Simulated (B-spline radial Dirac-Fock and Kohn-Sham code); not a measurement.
Level of theory: Dirac-Fock (average of configuration) total-energy differences with a finite nucleus, the Breit interaction including its frequency dependence, and self-energy and vacuum-polarisation corrections; a radial atomic solver. Correlation and solid-state effects are left out.

**Question.** An atom or ion in its tabulated ground configuration has these computed binding energies (the last is its least bound level). Which is it?

```
level  binding energy (eV)
   L1              17061.6
   L3              14087.2
   M1               4658.3
   N2               1438.5
   N3               1305.9
   N4               1089.4
 N6,7                779.8
```

**Answer.** Bi²⁴⁺: Z = 83 with 59 electrons, [Kr] 4d10 4f13.

**Question.** An atom or ion in its tabulated ground configuration has these computed binding energies (the last is its least bound level). Which is it?

```
level  binding energy (eV)
    K              55932.5
   L1               9717.7
   L2               9235.0
   M5               1670.3
   N3                614.9
   N5                464.7
   O1                296.0
```

**Answer.** Ho¹⁴⁺: Z = 67 with 53 electrons, [Kr] 4d10 4f6 5s1. The hydrogen-like estimate √(E/Ry) = 64.1 for the K level lies 2.9 below Z (screening lowers it, relativity raises it); the outermost level, at 296.0 eV, points to the charge.

**Question.** An atom or ion in its tabulated ground configuration has these computed binding energies (the last is its least bound level). Which is it?

```
level  binding energy (eV)
    K                786.2
   L1                101.3
 L2,3                85.17
```

**Answer.** F³⁺: Z = 9 with 6 electrons, [He] 2s2 2p2. The hydrogen-like estimate √(E/Ry) = 7.6 for the K level lies 1.4 below Z; the outermost level, at 85.17 eV, points to the charge.

**Question.** Identify the element and charge state from the binding energies below (tabulated ground configuration; the least bound level is included).

```tsv
level	binding energy (eV)
K	125804.0
L1	27053.2
M1	9661.0
M3	8260.4
M5	7507.8
N1	4730.5
N2,3	4347.4
```

**Answer.** Pu⁶³⁺: Z = 94 with 31 electrons, [Ar] 3d10 4s2 4p1. The hydrogen-like estimate √(E/Ry) = 96.2 for the K level lies 2.2 above Z (screening lowers it, relativity raises it); the outermost level, at 4347.4 eV, points to the charge.
